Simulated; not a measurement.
Program: an electronic-structure code. Geometries: PBE0-D4/def2-TZVP. ΔE: electronic, gas phase. CCSD(T)/CBS is the MP2 limit (def2-TZVPP, def2-QZVPP) plus CCSD(T) − MP2 in def2-TZVPP, frozen cores. This one scheme is used for every species. DFT in def2-TZVPP. One conformer a species, not always the lowest.

Reaction (cleavage of the Si–B bond): `B[SiH2]BO` + CH₃OH → `CO[SiH2]BO` + BH₃

```json
{"level": "PBE", "ΔE (kJ/mol)": "-76.5"}
{"level": "PBE0", "ΔE (kJ/mol)": "-85.6"}
{"level": "HF/def2-TZVPP", "ΔE (kJ/mol)": "-123.6"}
{"level": "MP2/CBS(def2)", "ΔE (kJ/mol)": "-114.1"}
```

(1) What does CCSD(T)/CBS give? (Best estimate.)

Largest T1 diagnostic among the species: 0.016.

Answers

(1) Computed: -104.3 kJ/mol. The listed levels differ from it by 27.8, 18.7, -19.3, -9.8 kJ/mol.

From PBE to PBE0 (25 % exact exchange), in def2-TZVPP and without D4, ΔE moves by −9.0 kJ/mol. The D4 term adds −4.1 kJ/mol with B3LYP and −2.2 kJ/mol with PBE0; it sums over pairs of atoms, weighted by their polarisabilities, and B3LYP, whose exchange is more repulsive, gets the larger term. In def2-TZVPP, CCSD(T) changes the Hartree–Fock value by +19.1 kJ/mol (the triples alone add +2.1 kJ/mol) and MP2 changes it by +9.3 kJ/mol.

B3LYP here is the variant with VWN-RPA as its local correlation; programs differ in this.

CCSD(T)/CBS has its own doubt, a few kJ/mol and more with outer-core shells, so smaller differences from it don't rank the levels.

Wall-clock times of runs on species here (4 to 12 atoms): PBE0-D4/def2-TZVPP single point (4 runs), 0.45 to 3.1 s each on 2 to 4 threads; CCSD(T)/def2-QZVPP single point (2 runs), 4.6 to 87 s each on 2 threads. They ran on Arm Neoverse V1 or Intel Xeon Platinum 8488C (where recorded). Some hosts were shared, and the program was a development build.
